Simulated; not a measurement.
The numbers below are computed, except where a source is named.
All-electron atom: Rb4+ in [Ar] 3d10 4s2 4p3.

Code: a radial shooting solver on a logarithmic mesh with Libxc functionals. Model: scalar-relativistic Kohn-Sham, LDA (Slater exchange, Perdew-Zunger correlation), spin-polarised, spherical densities, finite nucleus; open shells are filled with parallel spins first (spin-orbit coupling, left out, can overturn this in heavy ions); Fermi nuclear charge, rms radius 4.2036 fm.

Energy parts (eV):
part                       energy
total                  -80901.326
kinetic                 82833.716
electron-nucleus      -193376.336
Hartree                 32241.469
exchange-correlation    -2600.174

Orbitals (lengths in bohr, moments of r in powers of bohr; <r^-3> diverges for s and p1/2; r(max) is where P^2 peaks; r(90%) holds 90 % of the orbital's charge):
orbital  occ.  eigenvalue (eV)   r(max)   <r^-3>  r(90%)   <1/r>
1s up       1        -15063.90  0.02632        -  0.0722   37.83
1s down     1        -15063.52  0.02632        -  0.0722   37.83
2s up       1        -2058.624   0.1498        -   0.275   8.421
2s down     1        -2058.372   0.1498        -   0.275   8.421
2p up       3        -1832.795   0.1196     1642   0.253   8.236
2p down     3        -1832.445   0.1196     1642   0.253   8.236
3s up       1        -349.5274   0.4513        -   0.760   2.807
3s down     1        -349.0487   0.4513        -   0.759   2.808
3p up       3        -277.0542   0.4463    250.0   0.790   2.656
3p down     3        -276.5169   0.4464    250.3   0.788   2.658
3d up       5        -156.6948   0.3916    31.08   0.853   2.395
3d down     5        -156.0675   0.3915    31.21   0.848   2.401
4s up       1         -80.0448    1.221        -    1.97  0.9894
4s down     1         -76.7155    1.215        -    1.98  0.9917
4p up       3         -62.0649    1.341    33.12    2.21  0.8788
4p down     0         -58.7765    1.338    32.91    2.24  0.8745
4d up       0         -36.4646    1.696    2.866    2.90  0.6679
4d down     0         -33.7830    1.735    2.616    3.03  0.6434
4f up       0         -17.7848    2.628   0.1021    4.66  0.3800
4f down     0         -16.5970    2.912  0.07880    5.06  0.3473
5s up       0         -30.3155    2.785        -    4.13  0.4595
5s down     0         -29.2469    2.845        -    4.23  0.4456
5p up       0         -24.7239    3.143    8.928    4.68  0.4083
5p down     0         -23.9177    3.226    8.411    4.81  0.3964

The highest occupied level is 4p up at -62.065 eV. The spin density at the nucleus is -1.3218 e/bohr^3 (1s -0.6104, 2s 0.1085, 3s -0.1656, 4s -0.6543). Summed over all electrons, <r^2> = 18.00 bohr^2, which gives a Langevin (diamagnetic) susceptibility term of -14.3 x 10^-6 cm^3/mol. The density falls to 0.001 e/bohr^3 at r = 3.02 bohr. Spin moment in Bohr magnetons: 3. For comparison, the ionisation energy in NIST's Atomic Spectra Database is 68.4 eV (theoretical). In exact Kohn-Sham theory the highest level is minus the ionisation energy, but local and semilocal functionals leave it too shallow, through self-interaction and a potential that decays too fast; potentials with the right tail come closer.

Timing: the calculation behind this took 0.16 s on one thread (processor not recorded).
